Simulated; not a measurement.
Results of a calculation; reference values are marked as such.
Problem. Coulomb parameter of the 5f shell of the mendelevium ion Md2+ in the model configuration [Rn] 5f12 7s1, as a second difference U = [E(n + 0.5) + E(n - 0.5) - 2 E(n)] / (0.5)^2 with all orbitals relaxed. "Bare": the charge of the atom changes with n. "Screened": the 7s shell takes up the change at fixed total charge, which measures U(5f,5f) + U(7s,7s) - 2 U(5f,7s). Level of theory: Dirac Kohn-Sham, PBE, spin-unpolarised, spherical densities, point nucleus; open shells are shared between the two j in proportion to 2j + 1 (a radial shooting solver on a logarithmic mesh with Libxc functionals). Estimate both.

Solution. U(bare) = 15.214 eV, U(screened by 7s) = 4.772 eV.

Timing: 5 timed runs behind this needed 0.25 to 0.46 s of wall time each (median 0.27 s), on one thread (processor not recorded).
